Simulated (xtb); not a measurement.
CH4AlO (SMILES [CH3][Al][OH]), doublet, geometry from GFN2-xTB (such geometries of metal compounds can be far from the true shape) (the spin is typed, not shown lowest), atoms displaced at random by about 0.06 Å a coordinate; xtb 6.7.1 with GFN2-xTB.

This input is right and runs as meant.

The xtb input:
```
$ xtb mol.xyz --gfn 2 --chrg 0 --uhf 1 --opt --json

# file mol.xyz
7

Al     0.45957322    -0.04874924     0.03416795
C     -0.37621099     1.44533675    -1.00356983
H     -1.22223818     1.91456551    -0.56741433
H     -0.91469703     0.86339852    -1.97628001
H      0.40697934     2.02853165    -1.40327545
O     -0.20236599    -1.22135157     0.90773773
H     -0.75520859    -2.05556343     1.39773511
```

It converges to -9.31147 Eh.

Edit:
```diff
-$ xtb mol.xyz --gfn 2 --chrg 0 --uhf 1 --opt --json
+$ xtb mol.xyz --gfn 2 --chrg 0 --uhf 1 --opt --optimise --json
```

Task: What does the program do after this edit?

Result: An option is misspelt. The program ignores the option; the run is otherwise unchanged.

Edit:
```diff
-$ xtb mol.xyz --gfn 2 --chrg 0 --uhf 1 --opt --json
+$ xtb mol.xyz --gfn 2 --chrg 0 --uhf 1 --opt --alpb hexanne --json
```

Task: What does the program do after this edit?

Result: The solvent name is misspelt. The program stops before any SCF cycle: `-1- solv_model_loadInternalParam: solvent: 'hexanne' is not parametrized`.

Edit:
```diff
-$ xtb mol.xyz --gfn 2 --chrg 0 --uhf 1 --opt --json
+$ xtb mol.xyz --gfn 3 --chrg 0 --uhf 1 --opt --json
```

Task: What happens when this is run?

Result: --gfn 3 names no method. The program accepts it and gives the same energy as the correct input, -9.31147 Eh, so here the slip does no harm.
